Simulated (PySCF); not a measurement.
**Unknown compound**

The spectra below were simulated for a compound C₆H₁₂N₂.

¹H NMR (300 MHz, computed): δ 6.21 (m, 1H), 6.13 (m, 1H), 2.54 (sept, 1H), 1.61 (s, 3H), 1.12 (d, 6H).

¹³C{¹H} NMR (computed): δ 140.8 (C), 118.8 (CH2), 42.2 (CH), 22.1 (CH3, 2C), 10.9 (CH3).

One computed conformer, in vacuum, one averaged value for each set of equivalent atoms, non-relativistic. GIAO PBE0/pcSseg-1 shieldings; geometry: GFN2-xTB; PySCF 2.14.0 with density-fitted response routines.

Chemical shifts δ = σref − σ; ¹H (σ = 31.72 ppm) and ¹³C (σ = 186.93 ppm) against TMS, all at this level.

Q: Which candidate is it?
A. NN=C1CCCCC1
B. C/C=N\N(C)C1CC1
C. C=N/N=C(\C)C(C)C

A: C. 

1. Rings plus π bonds: 2 (no ring in the answer).
2. 5 carbon signals for 6 carbons: some carbons are equivalent by symmetry or fast rotation.
3. Carbon types of the structure: 1 × C, 1 × CH, 1 × CH2, 3 × CH3, which accounts for all hydrogens.
4. δC 140.8, 118.8: C=N carbon.
5. δC 42.2: sp3 CH; aliphatic region, no heteroatom directly attached.
6. δC 22.1, 10.9: methyl carbon; aliphatic region, no heteroatom directly attached.
7. δH 2.54: hydrogen on an sp3 CH.
8. δH 1.61, 1.12: hydrogen on a methyl carbon.

The others: NN=C1CCCCC1 would give 6 carbon signals, not 5; C/C=N\N(C)C1CC1 would give 6 signals for carbon-bound and other non-exchanging H, not 5.

Shifts are as computed. Against solution values, carbons near 30 ppm lie about +3 ppm off and those near 130 ppm about +5 ppm. Of 1211 compounds with measured shifts, 218 miss one by over three times the rms of a fit or turn the order of signals round; such compounds aren't used in these exercises. Multiplicities follow the n + 1 count of equivalent neighbours, as no J values were calculated; m marks all less simple cases, F and P coupling included.

Cost: 3 timed runs behind this (PBE0/pcSseg-1 NMR shielding; inputs of 20 atoms) took 33 to 70 s of wall time each, on one thread of Arm Neoverse N1 or Arm Neoverse V1. The hosts were shared with other jobs, which can slow a run.
